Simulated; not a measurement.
Results at the PBE0-D4/def2-TZVP geometry: HOMO–LUMO gap (ωB97M-V/def2-TZVPP) 10.08 eV; zero-point energy (PBE0-D4/def2-TZVP) 347.5 kJ/mol; HOMO energy (B3LYP/def2-TZVPP) -6.07 eV.

Each molecule was computed in one conformer, which needn't be the lowest.

Which molecule gave them?
A. `Fc1ccc[nH]1`
B. `c1cc[nH]c1`
C. `Cc1ccc(O)cc1`
D. `CN1CCCC1=O`

C. The others give `CN1CCCC1=O`: 11.51, 365.8, -6.70; `Fc1ccc[nH]1`: 10.73, 196.6, -5.91; `c1cc[nH]c1`: 10.72, 217.8, -5.91.

B3LYP here is the variant with VWN-RPA as its local correlation; programs differ in this.

Wall-clock times of runs on species here: PBE0-D4/def2-TZVP vibrational analysis (4 runs), 1.7 to 3.9 min each. They ran on 2 to 4 threads of AMD EPYC 7B13 or AMD EPYC 7R13 (where recorded), plus one NVIDIA H100 GPU for 2 of the runs. Some shared hosts and GPUs; development build.
